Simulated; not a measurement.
Consider the substitution at a C–C bond: `C=CC(C)Cl` + `N[SiH2][AlH2]` → `C=CN[SiH2][AlH2]` + `CCCl`.

Calculated with an electronic-structure code (gas phase, PBE0-D4/def2-TZVP geometries, no zero-point term in ΔE). CBS: MP2 limit from def2 TZ/QZ plus the TZ coupled-cluster correction, frozen cores. DFT in def2-TZVPP. One conformer a species, not always the lowest.

Task: Is it downhill or uphill in electronic energy at CCSD(T)/CBS, and by how much? (Estimate.)

Result: Computed: Downhill: ΔE = -9.3 kcal/mol.

Task: What do these levels give: PBE0-D4, ωB97X-V, ωB97M-V, HF/def2-TZVPP, CCSD(T)/def2-TZVPP, HF/CBS(def2)? (Estimate.)

Result: The calculation gave: PBE0-D4 -14.7, ωB97X-V -12.0, ωB97M-V -12.5, HF/def2-TZVPP -4.3, CCSD(T)/def2-TZVPP -10.0, HF/CBS(def2) -4.1 kcal/mol.

Largest T1 diagnostic among the species: 0.016.

The D4 term adds −1.7 kcal/mol with B3LYP and −0.8 kcal/mol with PBE0; it sums over pairs of atoms, weighted by their polarisabilities, and B3LYP, whose exchange is more repulsive, gets the larger term. In def2-TZVPP, CCSD(T) changes the Hartree–Fock value by −5.7 kcal/mol (the triples alone add −1.6 kcal/mol) and MP2 changes it by −6.1 kcal/mol.

B3LYP here is the variant with VWN-RPA as its local correlation; programs differ in this.

Wall times of runs on species here (8 to 13 atoms): PBE0-D4/def2-TZVPP single point (4 runs), 1.5 to 3.2 s each; PBE0-D4/def2-TZVP vibrational analysis (3 runs), 66 s to 2.8 min each. They ran on 2 to 4 threads of various AMD EPYC and Arm Neoverse processors. The hosts were shared, and the program was a development build.
